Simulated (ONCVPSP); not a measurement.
## Np: excitation energies, all-electron against ONCV

```
Element                 : Np (Z = 93)
Generator               : ONCVPSP 4.0.1
Type                    : optimised norm-conserving Vanderbilt (ONCV)
Functional              : LDA (Perdew-Wang 92)
Relativity              : scalar-relativistic
Frozen core             : [Xe] 4f14 5d10
Valence charge          : 15
Reference configuration : 5f4 6s2 6p6 6d1 7s1.5 7p0.5
Partial waves           : 6s+7s: rc 2.30 bohr, ncon 4, nbas 7, qcut 3.8 1/bohr, 2 projectors; 6p+7p: rc 3.50 bohr, ncon 4, nbas 7, qcut 2.9 1/bohr, 2 projectors; 6d: rc 2.85 bohr, ncon 4, nbas 8, qcut 2.9 1/bohr, 2 projectors, debl 3.9 Ha; 5f: rc 1.10 bohr, ncon 4, nbas 8, qcut 9.7 1/bohr, local
Local potential         : the f channel
Core correction         : Teter function fitted to the true core (icmod 2), fcfact 0.5
```

Energies are relative to the spin-unpolarised reference configuration 5f4 6s2 6p6 6d1 7s1.5 7p0.5; without spin polarisation the order of configurations can differ from experiment. Not all tests gave a result: 1 of 4 tests not solved or not reliable.

| valence configuration | charge | ΔE all-electron (eV) | error AE − PS (meV) |
| --- | --- | --- | --- |
| 5f4 6s2 6p6 6d1 7s2 7p0 | 0 | -1.656 | +0.4 |
| 5f4 6s2 6p6 6d1 7s1 7p0 | +1 | 5.386 | -3.5 |
| 5f4 6s2 6p6 6d1 7s0 7p0 | +2 | 17.937 | -16 |

Levels in the configuration 5f4 6s2 6p6 6d1 7s0 7p0:

```csv
level,all-electron (eV),pseudo (eV)
5f,-17.748,-17.806
6s,-63.609,-63.671
6p,-37.474,-37.467
6d,-14.549,-14.541
```

Note: ghosts flagged at negative energy: s at -58.7 eV, p at -163.0 eV; GHOST(+) flagged for d at 110.1 eV. A true bound ghost makes a file unfit for plane-wave use.

The ONCVPSP run behind this took 8.1 s (wall time) on one thread (processor not recorded).
